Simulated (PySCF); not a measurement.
**19F chemical shifts**

[PySCF 2.14: geometry: GFN2-xTB; shieldings: GIAO PBE0/pcSseg-1; one averaged value for each set of equivalent atoms; no solvent; single conformer; non-relativistic]

Shieldings were converted by a linear fit to measured shifts: 19F: δ = 146.13 − 0.903σ +14.6 on sp3 carbon (rms 6.0 ppm, 223 shifts, 7.0 ppm with the 5 outliers that the fit left out vs CFCl3, solution or neat liquid). A few per cent of atoms miss by over 2 rms, more outside the fitted compound classes.

Question: Give the 19F shifts of `CC(C)(C)C(F)(F)CF`, `C[C@@H](CF)[C@](C)(F)CF`.

Answer: 
| compound | environment | δ (ppm) |
| --- | --- | --- |
| [CH3:1][C:2]([CH3:3])([CH3:4])[C:5]([F:6])([F:7])[CH2:8][F:9] | F6/7: fluorine of a CF2 group (×2) | -117.3 |
| [CH3:1][C:2]([CH3:3])([CH3:4])[C:5]([F:6])([F:7])[CH2:8][F:9] | F9: fluorine on an sp3 carbon | -230.9 |
| [CH3:1][C@@H:2]([CH2:3][F:4])[C@:5]([CH3:6])([F:7])[CH2:8][F:9] | F7: fluorine on an sp3 carbon | -178.7 |
| [CH3:1][C@@H:2]([CH2:3][F:4])[C@:5]([CH3:6])([F:7])[CH2:8][F:9] | F4: fluorine on an sp3 carbon | -205.5 |
| [CH3:1][C@@H:2]([CH2:3][F:4])[C@:5]([CH3:6])([F:7])[CH2:8][F:9] | F9: fluorine on an sp3 carbon | -225.7 |

Question: Match the shifts -71.8, -84.7, -108.0 ppm to `CCC(C)(C)C(F)(F)F`, `C#C/C=C(F)\C=C/[SiH3]`, `CC(C)CCC(F)(F)F`.

Answer: -71.8: CC(C)CCC(F)(F)F (fluorine of a CF3 group); -84.7: CCC(C)(C)C(F)(F)F (fluorine of a CF3 group); -108.0: C#C/C=C(F)\C=C/[SiH3] (vinylic fluorine).

Time and hardware: 5 timed runs behind this (PBE0/pcSseg-1 NMR shielding; inputs of 15 to 20 atoms) needed 31 to 87 s of wall time each (median 65 s), on one thread of various AMD EPYC, Arm Neoverse and Intel Xeon processors. The hosts were shared with other jobs.
